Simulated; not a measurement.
Problem. Excited configurations of the neptunium ion Np+: one electron is placed in a higher orbital outside [Rn] 5f5. The ground configuration is [Rn] 5f4 6d1 7s1. All-electron calculation, scalar-relativistic Kohn-Sham, PBE, spin-unpolarised, spherical densities, point nucleus. Program: a radial shooting solver on a logarithmic mesh with Libxc functionals. Excitation = E - E(ground); binding = E(ion) - E, where the ion is the core of charge +2; n* = 2/sqrt(2 binding) in atomic units, and the quantum defect is n - n*.

outer orbital  excitation (eV)  binding (eV)     n*  quantum defect  eigenvalue (eV)  <r> (bohr)
6d                       0.498         9.530  2.390           3.610           -6.193       3.212
6f                       6.534         3.493  3.947           2.053           -2.482       8.806
7s                      -1.531        11.558  2.170           4.830           -8.817       3.826
7p                       2.274         7.753  2.649           4.351           -5.820       5.111
7f                       7.672         2.355  4.807           2.193           -1.781       15.01

Estimate the row for 7d.

Solution. excitation (eV) 5.500; binding (eV) 4.528; n* 3.467; quantum defect 3.533; eigenvalue (eV) -3.412; <r> (bohr) 7.966. The Delta-SCF ionisation energy is 10.027 eV (NIST Atomic Spectra Database: 11.5 eV, semi-empirical). Self-interaction in the functional shifts the binding energies and quantum defects, so they are the method's values and not measured ones. Spin polarisation and multiplet splitting are left out, so open shells lie too high by an amount that depends on their filling. Spin-orbit splitting is averaged out at the scalar-relativistic level. A negative excitation energy means that this level of theory puts the configuration below the NIST ground configuration.

Beside tabulated values, note that spin-unpolarised runs miss the spin-polarisation part of the exchange energy of open shells, and scalar-relativistic runs lack spin-orbit coupling.

Cost: 8 timed runs behind this took 0.27 to 0.32 s of wall time each (median 0.3 s), on one thread (processor not recorded).
